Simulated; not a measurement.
Values are calculated unless marked as measured or tabulated.
Species: neutral nobelium. Configuration: [Rn] 5f14 7s2 (the NIST ground configuration).

Code: a radial shooting solver on a logarithmic mesh with Libxc functionals. Model: non-relativistic Kohn-Sham, LDA (Slater exchange, Perdew-Wang correlation), spin-polarised, spherical densities, point nucleus; relativity is left out, which matters for an element this heavy.

Energy parts (eV):
part                       energy
total                  -892077.45
kinetic                 891855.39
electron-nucleus      -2118091.77
Hartree                 347912.72
exchange-correlation    -13753.79

Orbitals (lengths in bohr, moments of r in powers of bohr; <r^-3> diverges for s and p1/2; r(90%) holds 90 % of the orbital's charge):
orbital,occ.,eigenvalue (eV),r(90%),<r>,<1/r>,<r^-3>
1s,2,-124391.8,0.0263,0.01482,101.4,-
2s,2,-22023.50,0.0945,0.06178,24.15,-
2p,6,-21387.49,0.0838,0.05202,24.21,38830
3s,2,-5730.001,0.222,0.1526,9.599,-
3p,6,-5410.437,0.214,0.1443,9.573,8988
3d,10,-4811.298,0.191,0.1245,9.538,1655
4s,2,-1513.643,0.454,0.3199,4.436,-
4p,6,-1360.521,0.456,0.3176,4.368,2441
4d,10,-1072.931,0.456,0.3102,4.235,418.9
4f,14,-669.6514,0.443,0.2906,4.035,114.3
5s,2,-326.4565,0.904,0.6426,2.128,-
5p,6,-263.2208,0.942,0.6640,2.039,635.5
5d,10,-150.3546,1.05,0.7212,1.841,93.33
6s,2,-40.6405,2.13,1.486,0.8662,-
6p,6,-23.7767,2.47,1.692,0.7555,84.83
5f,14,-15.9023,1.54,0.9721,1.365,14.73
7s,2,-3.5006,6.62,4.493,0.2745,-

The highest occupied level is 7s at -3.501 eV. The density falls to 0.001 e/bohr^3 at r = 5.35 bohr.

Time and hardware: the run behind this took 0.5 s (wall time) on one thread (processor not recorded).
